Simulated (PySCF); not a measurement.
Isomers of C7H15OPS, from PBE0-D3(BJ)/def2-SVP geometry optimisation, gas phase in PySCF. One conformer each, no zero-point energy, no frequencies.

Question: Which is lower in electronic energy at this level?
A. `[CH2:1]=[CH:2][CH2:3][P@:4](=[O:5])([CH2:6][CH3:7])[CH2:8][S:9][CH3:10]` with C1–C2–C3–P4 119°, C2–C3–P4–O5 58°, C3–P4–C6–C7 -57°, C3–P4–C8–S9 172°, P4–C8–S9–C10 71°: A = 1761, B = 575.5, C = 503.9 MHz, dipole 2.87 D
B. `[OH:1][CH2:2][P:3]1(=[S:4])[CH2:5][CH2:6][CH2:7][CH2:8][CH2:9][CH2:10]1` with H–O1–C2–P3 -44°, O1–C2–P3–S4 51°, C2–P3–C5–C6 -170°, P3–C5–C6–C7 -77°, C5–C6–C7–C8 59°, C6–C7–C8–C9 -74°: A = 1501, B = 708.1, C = 649.4 MHz, dipole 4.48 D

Answer: B. That is `C1CCP(CCC1)(CO)=S`, 24.7 kcal/mol below the other.

| SMILES | mapped SMILES | E (Eh) | relative (kcal/mol) | relative (kJ/mol) | dipole (D) |
| --- | --- | --- | --- | --- | --- |
| OCP1(=S)CCCCCC1 | [OH:1][CH2:2][P:3]1(=[S:4])[CH2:5][CH2:6][CH2:7][CH2:8][CH2:9][CH2:10]1 | -1089.44391 | 0.0 | 0.0 | 4.48 |
| C=CC[P@](=O)(CC)CSC | [CH2:1]=[CH:2][CH2:3][P@:4](=[O:5])([CH2:6][CH3:7])[CH2:8][S:9][CH3:10] | -1089.40452 | 24.7 | 103.4 | 2.87 |

As drawn, the lower has an O–H bond, which the higher lacks; the higher has a P=O bond and a C=C bond outside aromatic rings, which the lower lacks.

Of two timed runs behind this (PBE0-D3(BJ)/def2-SVP geometry optimisation; inputs of 25 atoms), the shorter needed 5.1 min of wall time and the longer 6.3 min, on one thread of Arm Neoverse N1 or Arm Neoverse V1. The hosts were shared, so the times are rough.
